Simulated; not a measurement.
The same path of FGeH4NO2 (9 atoms, charge 0, multiplicity 1) was run twice with different band settings. The coordinate that changes most is the dihedral F5–Ge2–O4–H9.

Computed with RKS revPBE-D4/def2-SVP.

Relaxed end points:

```xyz
9
Properties=species:S:1:pos:R:3
N -0.290 0.348 -1.457
Ge 0.147 0.095 0.297
O 1.003 -1.471 0.346
O -1.292 0.201 1.349
F 1.204 1.303 1.021
H -0.596 1.305 -1.664
H 0.482 0.107 -2.090
H 1.433 -1.588 1.215
H -2.003 -0.347 0.965
```

```xyz
9
Properties=species:S:1:pos:R:3
N -0.083 0.300 -1.599
Ge 0.023 -0.035 0.179
O 0.783 -1.640 0.357
O -1.628 0.148 0.832
F 1.020 1.038 1.183
H -0.528 1.192 -1.835
H 0.805 0.204 -2.101
H 1.275 -1.674 1.199
H -1.579 0.420 1.768
```

Common settings: movable images 5; climbing image yes; spring 5.0 eV/Å²; optimiser quadratic models (default); start path IDPP; iteration limit 60; end points relaxed.

| run | force threshold |
| --- | --- |
| 1 | 0.05 eV/Å |
| 2 | 0.5 eV/Å |

Question: What does each run give, and how far can it be trusted?

Answer: Run 1: converged after 7 iterations, highest image 0.016 eV above the first end. A vibrational analysis at the climbing image gives one clearly imaginary mode, 119i cm⁻¹: a first-order saddle point.
Run 2: converged after 3 iterations, highest image 0.028 eV above the first end. The threshold of 0.5 eV/Å is loose, so the images may lie well off the minimum-energy path. The order of the stationary point at the top wasn't checked.

Wall time of the runs: revPBE-D4/def2-SVP relaxation (2 runs, 9 atoms), 47 to 53 s each; revPBE-D4/def2-SVP path search (2 runs, 9 atoms), 43 to 81 s each; revPBE-D4/def2-SVP vibrational analysis, 68 s. They ran on 2 threads of Arm Neoverse V1. This isn't a like-for-like benchmark. The hosts were shared with other jobs. The program was a development build.
